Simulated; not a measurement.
# Molecular dynamics of BBrF₂H₂

The input (input.yaml):

```yaml
crystal:
  periodic: [false, false, false]
  atoms:
    - { symbol: B, position_ang: [0.011636, -0.181456, 0.100294] }
    - { symbol: H, position_ang: [0.006656, 0.174733, 1.373661] }
    - { symbol: F, position_ang: [1.145636, 0.116447, -0.474101] }
    - { symbol: F, position_ang: [-1.142386, 0.050425, -0.464587] }
    - { symbol: Br, position_ang: [0.07868, -2.415883, 0.717487] }
    - { symbol: H, position_ang: [0.035776, -0.829564, 1.406446] }
basis:
  gaussian: { orbitals: def2-SVP }
hamiltonian:
  xc: hf
md:
  timestep: 0.5
  n_steps: 200
  ensemble: nve
  temperature: 300.0
  initial_velocities: maxwell_boltzmann
  seed: 8989
```

Run as:

```bash
$ dft run input.yaml --threads 1 --pin off --max-ram 2048MiB --backend cpu --events-out ev --progress --plain --runs-dir out
```

It starts at the highest image of a converged band. Of that band: Neighbouring images differ by up to 1.5 eV, so the band resolves the path poorly. A vibrational analysis at the climbing image gives one clearly imaginary mode, 1343i cm⁻¹: a first-order saddle point.

Output, in part (one step line in 4, the closing report, with atoms numbered from 0):

```
md step     0: t =     0.00 fs  T =   300.0 K  F+E_penalty+E_count = -76101.99560254 eV  E_kin = 0.155112 eV  conserved = -76101.84049054 eV  (34 SCF iters)
md step     4: t =     2.00 fs  T =   246.0 K  F+E_penalty+E_count = -76101.96752693 eV  E_kin = 0.127200 eV  conserved = -76101.84032723 eV  (37 SCF iters)
md step     8: t =     4.00 fs  T =   166.1 K  F+E_penalty+E_count = -76101.92591698 eV  E_kin = 0.085876 eV  conserved = -76101.84004075 eV  (38 SCF iters)
md step    12: t =     6.00 fs  T =   176.9 K  F+E_penalty+E_count = -76101.93163211 eV  E_kin = 0.091478 eV  conserved = -76101.84015456 eV  (36 SCF iters)
md step    16: t =     8.00 fs  T =   244.5 K  F+E_penalty+E_count = -76101.96663195 eV  E_kin = 0.126398 eV  conserved = -76101.84023436 eV  (37 SCF iters)
md step    20: t =    10.00 fs  T =   342.3 K  F+E_penalty+E_count = -76102.01689984 eV  E_kin = 0.176974 eV  conserved = -76101.83992634 eV  (37 SCF iters)
md step    24: t =    12.00 fs  T =   599.9 K  F+E_penalty+E_count = -76102.15000813 eV  E_kin = 0.310175 eV  conserved = -76101.83983350 eV  (35 SCF iters)
md step    28: t =    14.00 fs  T =  1003.0 K  F+E_penalty+E_count = -76102.35973775 eV  E_kin = 0.518579 eV  conserved = -76101.84115829 eV  (36 SCF iters)
md step    32: t =    16.00 fs  T =  1503.3 K  F+E_penalty+E_count = -76102.61719428 eV  E_kin = 0.777257 eV  conserved = -76101.83993730 eV  (37 SCF iters)
md step    36: t =    18.00 fs  T =  2219.2 K  F+E_penalty+E_count = -76102.98861719 eV  E_kin = 1.147397 eV  conserved = -76101.84121982 eV  (35 SCF iters)
md step    40: t =    20.00 fs  T =  2781.7 K  F+E_penalty+E_count = -76103.27862557 eV  E_kin = 1.438249 eV  conserved = -76101.84037616 eV  (35 SCF iters)
md step    44: t =    22.00 fs  T =  3303.9 K  F+E_penalty+E_count = -76103.54981603 eV  E_kin = 1.708236 eV  conserved = -76101.84157953 eV  (35 SCF iters)
md step    48: t =    24.00 fs  T =  3705.9 K  F+E_penalty+E_count = -76103.75872588 eV  E_kin = 1.916098 eV  conserved = -76101.84262815 eV  (35 SCF iters)
md step    52: t =    26.00 fs  T =  3823.9 K  F+E_penalty+E_count = -76103.81712683 eV  E_kin = 1.977084 eV  conserved = -76101.84004261 eV  (58 SCF iters)
md step    56: t =    28.00 fs  T =  4008.6 K  F+E_penalty+E_count = -76103.91477317 eV  E_kin = 2.072600 eV  conserved = -76101.84217338 eV  (35 SCF iters)
md step    60: t =    30.00 fs  T =  3880.5 K  F+E_penalty+E_count = -76103.84541099 eV  E_kin = 2.006383 eV  conserved = -76101.83902762 eV  (37 SCF iters)
md step    64: t =    32.00 fs  T =  3905.1 K  F+E_penalty+E_count = -76103.86147816 eV  E_kin = 2.019108 eV  conserved = -76101.84237007 eV  (37 SCF iters)
md step    68: t =    34.00 fs  T =  3622.9 K  F+E_penalty+E_count = -76103.71291282 eV  E_kin = 1.873205 eV  conserved = -76101.83970771 eV  (34 SCF iters)
md step    72: t =    36.00 fs  T =  3532.9 K  F+E_penalty+E_count = -76103.66923052 eV  E_kin = 1.826643 eV  conserved = -76101.84258731 eV  (34 SCF iters)
md step    76: t =    38.00 fs  T =  3204.5 K  F+E_penalty+E_count = -76103.49729723 eV  E_kin = 1.656873 eV  conserved = -76101.84042448 eV  (34 SCF iters)
md step    80: t =    40.00 fs  T =  2978.5 K  F+E_penalty+E_count = -76103.38032520 eV  E_kin = 1.540001 eV  conserved = -76101.84032467 eV  (34 SCF iters)
md step    84: t =    42.00 fs  T =  2881.0 K  F+E_penalty+E_count = -76103.32989242 eV  E_kin = 1.489573 eV  conserved = -76101.84031962 eV  (26 SCF iters)
md step    88: t =    44.00 fs  T =  2938.0 K  F+E_penalty+E_count = -76103.35911211 eV  E_kin = 1.519088 eV  conserved = -76101.84002412 eV  (33 SCF iters)
md step    92: t =    46.00 fs  T =  3216.8 K  F+E_penalty+E_count = -76103.50564997 eV  E_kin = 1.663216 eV  conserved = -76101.84243441 eV  (34 SCF iters)
md step    96: t =    48.00 fs  T =  3329.5 K  F+E_penalty+E_count = -76103.56109458 eV  E_kin = 1.721467 eV  conserved = -76101.83962790 eV  (33 SCF iters)
md step   100: t =    50.00 fs  T =  3659.4 K  F+E_penalty+E_count = -76103.73450463 eV  E_kin = 1.892035 eV  conserved = -76101.84246975 eV  (36 SCF iters)
md step   104: t =    52.00 fs  T =  3648.2 K  F+E_penalty+E_count = -76103.72534272 eV  E_kin = 1.886278 eV  conserved = -76101.83906425 eV  (36 SCF iters)
md step   108: t =    54.00 fs  T =  3774.8 K  F+E_penalty+E_count = -76103.79365365 eV  E_kin = 1.951726 eV  conserved = -76101.84192720 eV  (59 SCF iters)
md step   112: t =    56.00 fs  T =  3655.6 K  F+E_penalty+E_count = -76103.72989447 eV  E_kin = 1.890089 eV  conserved = -76101.83980528 eV  (37 SCF iters)
md step   116: t =    58.00 fs  T =  3715.7 K  F+E_penalty+E_count = -76103.76347126 eV  E_kin = 1.921146 eV  conserved = -76101.84232511 eV  (36 SCF iters)
md step   120: t =    60.00 fs  T =  3580.4 K  F+E_penalty+E_count = -76103.69262358 eV  E_kin = 1.851233 eV  conserved = -76101.84139099 eV  (36 SCF iters)
md step   124: t =    62.00 fs  T =  3359.6 K  F+E_penalty+E_count = -76103.57740872 eV  E_kin = 1.737047 eV  conserved = -76101.84036161 eV  (36 SCF iters)
md step   128: t =    64.00 fs  T =  3168.3 K  F+E_penalty+E_count = -76103.47922595 eV  E_kin = 1.638130 eV  conserved = -76101.84109577 eV  (37 SCF iters)
md step   132: t =    66.00 fs  T =  2889.6 K  F+E_penalty+E_count = -76103.33349459 eV  E_kin = 1.494031 eV  conserved = -76101.83946322 eV  (37 SCF iters)
md step   136: t =    68.00 fs  T =  2844.4 K  F+E_penalty+E_count = -76103.31294924 eV  E_kin = 1.470644 eV  conserved = -76101.84230494 eV  (38 SCF iters)
md step   140: t =    70.00 fs  T =  2688.3 K  F+E_penalty+E_count = -76103.22909315 eV  E_kin = 1.389962 eV  conserved = -76101.83913081 eV  (37 SCF iters)
md step   144: t =    72.00 fs  T =  2971.5 K  F+E_penalty+E_count = -76103.37858775 eV  E_kin = 1.536365 eV  conserved = -76101.84222255 eV  (37 SCF iters)
md step   148: t =    74.00 fs  T =  3137.8 K  F+E_penalty+E_count = -76103.46141090 eV  E_kin = 1.622369 eV  conserved = -76101.83904175 eV  (36 SCF iters)
md step   152: t =    76.00 fs  T =  3582.7 K  F+E_penalty+E_count = -76103.69379226 eV  E_kin = 1.852385 eV  conserved = -76101.84140678 eV  (37 SCF iters)
md step   156: t =    78.00 fs  T =  3879.3 K  F+E_penalty+E_count = -76103.84604072 eV  E_kin = 2.005762 eV  conserved = -76101.84027872 eV  (36 SCF iters)
md step   160: t =    80.00 fs  T =  4185.4 K  F+E_penalty+E_count = -76104.00619180 eV  E_kin = 2.164005 eV  conserved = -76101.84218660 eV  (36 SCF iters)
md step   164: t =    82.00 fs  T =  4201.5 K  F+E_penalty+E_count = -76104.01465010 eV  E_kin = 2.172327 eV  conserved = -76101.84232335 eV  (35 SCF iters)
md step   168: t =    84.00 fs  T =  3935.8 K  F+E_penalty+E_count = -76103.87504971 eV  E_kin = 2.034969 eV  conserved = -76101.84008085 eV  (36 SCF iters)
md step   172: t =    86.00 fs  T =  3785.0 K  F+E_penalty+E_count = -76103.79848657 eV  E_kin = 1.957011 eV  conserved = -76101.84147571 eV  (36 SCF iters)
md step   176: t =    88.00 fs  T =  3546.7 K  F+E_penalty+E_count = -76103.67285367 eV  E_kin = 1.833777 eV  conserved = -76101.83907647 eV  (37 SCF iters)
md step   180: t =    90.00 fs  T =  3585.1 K  F+E_penalty+E_count = -76103.69625174 eV  E_kin = 1.853621 eV  conserved = -76101.84263071 eV  (37 SCF iters)
md step   184: t =    92.00 fs  T =  3350.9 K  F+E_penalty+E_count = -76103.57232815 eV  E_kin = 1.732544 eV  conserved = -76101.83978407 eV  (37 SCF iters)
md step   188: t =    94.00 fs  T =  3310.9 K  F+E_penalty+E_count = -76103.55465916 eV  E_kin = 1.711858 eV  conserved = -76101.84280076 eV  (38 SCF iters)
md step   192: t =    96.00 fs  T =  2975.2 K  F+E_penalty+E_count = -76103.37803913 eV  E_kin = 1.538302 eV  conserved = -76101.83973731 eV  (38 SCF iters)
md step   196: t =    98.00 fs  T =  2832.7 K  F+E_penalty+E_count = -76103.30525482 eV  E_kin = 1.464618 eV  conserved = -76101.84063703 eV  (36 SCF iters)
md step   200: t =   100.00 fs  T =  2787.9 K  F+E_penalty+E_count = -76103.28143265 eV  E_kin = 1.441467 eV  conserved = -76101.83996538 eV  (59 SCF iters)
Total energy: -76103.28143265 eV, -2796.7440079930 hartree
Atom 0 at     0.005849    -0.681786    -0.391377 Å, force    -0.157776    -2.377139     3.842738 eV/Å
Atom 1 at     0.040634     7.002038     6.418623 Å, force     0.576783     1.378283    -0.950874 eV/Å
Atom 2 at     1.025974     0.044724    -0.368206 Å, force     3.128158     0.550493    -0.999388 eV/Å
Atom 3 at    -1.065387    -0.021498    -0.407394 Å, force    -2.830523     0.042344    -1.062132 eV/Å
Atom 4 at     0.085829    -2.506821     0.623775 Å, force    -0.139860     1.784299    -1.781215 eV/Å
Atom 5 at     0.301242     7.624814     5.989009 Å, force    -0.576782    -1.378281     0.950870 eV/Å
Dipole moment:     0.000104     0.050131    -0.267067 e Å
```

The run went to its last step. The conserved energy stayed within 0.43 meV per atom of its start (net change 0.088 meV per atom), so the integration is sound. The kinetic energy rose, since the run started high on the potential surface and went downhill. It ends in pieces (BBrF2 + H2), so much of that is their flight and rotation, not heat. A run of 0.1 ps of so small a system gives no equilibrium averages. The orbitals stay closed-shell, which can raise the energy where a bond breaks towards radicals; this wasn't checked here.

Between its relaxed ends the band would form B1–Br5, H2–H6 and break B1–H2, Br5–H6. These pairs go: B1–Br5 2.32 → 2.09 Å, H2–H6 1.01 → 0.80 Å, B1–H2 1.32 → 10.27 Å, Br5–H6 1.73 → 11.47 Å. In the last frame they stand as after the step (other bonds may differ from the relaxed reactants and products). It ends as BBrF2 + H2. Pairs count as bonded within 1.25 times the sum of covalent radii (0.12 Å more for H–H).

Last frame:

```xyz
6
Properties=species:S:1:pos:R:3
B 0.006 -0.682 -0.391
H 0.041 7.002 6.419
F 1.026 0.045 -0.368
F -1.065 -0.021 -0.407
Br 0.086 -2.507 0.624
H 0.301 7.625 5.989
```

Time of the run: 5.1 min on 1 thread of Arm Neoverse V1 (shared host), peak memory 0.18 GiB.
